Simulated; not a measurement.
# Molecular dynamics of Mg₁₂Cu

Input file:

```yaml
accuracy: low
crystal:
  lattice:
    - [6.42, 0.0, 0.0]
    - [-4.815, 8.339825, 0.0]
    - [0.0, 0.0, 5.21304]
  atoms:
    - { symbol: Mg, position: [0.01900349, 0.02861429, 0.00754371] }
    - { symbol: Mg, position: [0.16281664, 0.22298653, 0.50974023] }
    - { symbol: Mg, position: [-0.00222575, 0.33195621, 0.00929898] }
    - { symbol: Mg, position: [0.17217582, 0.56532952, 0.53104492] }
    - { symbol: Mg, position: [-0.00268276, 0.64647328, 0.03393867] }
    - { symbol: Mg, position: [0.19372144, 0.90615137, 0.45906422] }
    - { symbol: Mg, position: [0.49392925, -0.00868, -0.03528133] }
    - { symbol: Mg, position: [0.67393809, 0.22609911, 0.49128579] }
    - { symbol: Mg, position: [0.5046325, 0.33117968, -0.00590778] }
    - { symbol: Mg, position: [0.64531319, 0.52866881, 0.49355661] }
    - { symbol: Mg, position: [0.47832806, 0.65383331, 0.03155748] }
    - { symbol: Mg, position: [0.67002174, 0.9077788, 0.46704671] }
    - { symbol: Cu, position: [0.83968729, 0.77970128, 0.74862869] }
basis:
  ecutwfc: 420.0
kpoints:
  mp_grid: { grid: [3, 2, 3] }
hamiltonian:
  xc: pbe
scf:
  occupations: { method: fermi_dirac, width: 0.1 }
  lower_state_search: "off"
md:
  timestep: 2
  n_steps: 180
  ensemble: nvt_langevin
  temperature: 1200.0
  initial_velocities: maxwell_boltzmann
  seed: 466150
  friction: 0.02
```

Launched with:

```bash
$ dft run input.yaml --threads 2 --pin off --max-ram 5120MiB --backend cpu --events-out ev --progress --plain --runs-dir out
```

It starts from a partly relaxed structure (largest force component 0.08 eV/Å).

Output, in part (step lines):

```
md step     0: t =     0.00 fs  T =  1107.7 K  F+E_penalty+E_count = -29709.54884927 eV  E_kin = 1.861344 eV  (10 SCF iters)
md step     1: t =     2.00 fs  T =  1020.4 K  F+E_penalty+E_count = -29709.53684624 eV  E_kin = 1.714680 eV  (7 SCF iters)
md step     2: t =     4.00 fs  T =  1147.7 K  F+E_penalty+E_count = -29709.50804043 eV  E_kin = 1.928620 eV  (8 SCF iters)
md step     3: t =     6.00 fs  T =  1130.7 K  F+E_penalty+E_count = -29709.46069838 eV  E_kin = 1.899988 eV  (8 SCF iters)
md step     4: t =     8.00 fs  T =   985.2 K  F+E_penalty+E_count = -29709.39826298 eV  E_kin = 1.655499 eV  (8 SCF iters)
md step     5: t =    10.00 fs  T =  1100.2 K  F+E_penalty+E_count = -29709.32418134 eV  E_kin = 1.848722 eV  (6 SCF iters)
md step     6: t =    12.00 fs  T =   902.7 K  F+E_penalty+E_count = -29709.24529950 eV  E_kin = 1.516918 eV  (8 SCF iters)
md step     7: t =    14.00 fs  T =   905.8 K  F+E_penalty+E_count = -29709.16681738 eV  E_kin = 1.522105 eV  (7 SCF iters)
[... lines left out ...]
md step   179: t =   358.00 fs  T =  1147.4 K  F+E_penalty+E_count = -29708.16388340 eV  E_kin = 1.928096 eV  (5 SCF iters)
md step   180: t =   360.00 fs  T =  1075.6 K  F+E_penalty+E_count = -29708.14732129 eV  E_kin = 1.807451 eV  (8 SCF iters)
```

The steps, from the saved trajectory:

```json
{"time (fs)": "0", "T (K)": "1108", "potential energy less start (eV)": "0.000"}
{"time (fs)": "12", "T (K)": "903", "potential energy less start (eV)": "0.304"}
{"time (fs)": "24", "T (K)": "539", "potential energy less start (eV)": "0.681"}
{"time (fs)": "36", "T (K)": "646", "potential energy less start (eV)": "0.908"}
{"time (fs)": "48", "T (K)": "783", "potential energy less start (eV)": "1.025"}
{"time (fs)": "60", "T (K)": "799", "potential energy less start (eV)": "1.118"}
{"time (fs)": "72", "T (K)": "557", "potential energy less start (eV)": "1.299"}
{"time (fs)": "84", "T (K)": "683", "potential energy less start (eV)": "1.367"}
{"time (fs)": "96", "T (K)": "828", "potential energy less start (eV)": "1.491"}
{"time (fs)": "108", "T (K)": "996", "potential energy less start (eV)": "1.757"}
{"time (fs)": "120", "T (K)": "879", "potential energy less start (eV)": "2.009"}
{"time (fs)": "132", "T (K)": "1363", "potential energy less start (eV)": "1.573"}
{"time (fs)": "144", "T (K)": "1401", "potential energy less start (eV)": "1.132"}
{"time (fs)": "156", "T (K)": "1251", "potential energy less start (eV)": "1.304"}
{"time (fs)": "168", "T (K)": "1056", "potential energy less start (eV)": "1.650"}
{"time (fs)": "180", "T (K)": "903", "potential energy less start (eV)": "1.631"}
{"time (fs)": "192", "T (K)": "1264", "potential energy less start (eV)": "1.606"}
{"time (fs)": "204", "T (K)": "781", "potential energy less start (eV)": "1.597"}
{"time (fs)": "216", "T (K)": "1047", "potential energy less start (eV)": "1.582"}
{"time (fs)": "228", "T (K)": "1028", "potential energy less start (eV)": "1.737"}
{"time (fs)": "240", "T (K)": "1182", "potential energy less start (eV)": "1.645"}
{"time (fs)": "252", "T (K)": "1369", "potential energy less start (eV)": "1.635"}
{"time (fs)": "264", "T (K)": "1100", "potential energy less start (eV)": "1.959"}
{"time (fs)": "276", "T (K)": "547", "potential energy less start (eV)": "2.461"}
{"time (fs)": "288", "T (K)": "567", "potential energy less start (eV)": "2.616"}
{"time (fs)": "300", "T (K)": "829", "potential energy less start (eV)": "2.242"}
{"time (fs)": "312", "T (K)": "954", "potential energy less start (eV)": "1.876"}
{"time (fs)": "324", "T (K)": "1602", "potential energy less start (eV)": "1.416"}
{"time (fs)": "336", "T (K)": "1478", "potential energy less start (eV)": "1.219"}
{"time (fs)": "348", "T (K)": "1393", "potential energy less start (eV)": "1.308"}
{"time (fs)": "360", "T (K)": "1076", "potential energy less start (eV)": "1.402"}
```

All steps were run. The mean temperature of the second half is 11 % below the set value. A run of 0.36 ps of so small a system gives no equilibrium averages. Limits of this set-up: coarse k mesh, a small cell, in which the defect meets its images, a typed lattice constant that wasn't relaxed here, low accuracy level.

Mean squared displacements from the first frame to the last, about the centre of mass: Mg 0.17 Å², Cu 0.13 Å².

Last frame:

```xyz
13
Lattice="6.4200 0.0000 0.0000 -4.8150 8.3398 0.0000 0.0000 0.0000 5.2130" Properties=species:S:1:pos:R:3
Mg 0.222 0.208 -0.219
Mg -0.389 2.007 2.511
Mg -1.270 3.289 0.292
Mg -2.259 4.769 2.921
Mg -3.274 5.642 0.285
Mg -3.135 7.954 2.288
Mg 3.175 0.417 -0.496
Mg 3.166 1.839 2.355
Mg 1.553 2.935 -0.360
Mg 1.288 4.319 2.489
Mg -0.178 5.984 -0.094
Mg -0.586 7.364 2.442
Cu 1.826 6.638 3.522
```

Time of the run: 29 min on 2 threads of Arm Neoverse V1, with other jobs on the host, peak memory 0.76 GiB.
